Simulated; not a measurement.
The numbers below are computed, except where a source is named.
Problem. The darmstadtium ion Ds8+ is in [Rn] 5f14 6d2. Code: a radial shooting solver on a logarithmic mesh with Libxc functionals. Model: scalar-relativistic Kohn-Sham, LDA (Slater exchange, Perdew-Wang correlation), spin-polarised, spherical densities, finite nucleus; Fermi nuclear charge, rms radius of each element as measured or else 0.836 A^(1/3) + 0.57 fm. Open shells are filled with parallel spins first. One electron is removed from 6d, 6s, 5f, 6p in turn, with full relaxation. Which removal costs least, and what does each cost?

Solution. 6d 112.49 eV; 6p 168.00 eV; 5f 179.08 eV; 6s 238.20 eV. The 6d electron leaves first.

Time and hardware: 5 timed runs behind this needed 0.43 to 0.46 s of wall time each (median 0.44 s), on one thread (processor not recorded).
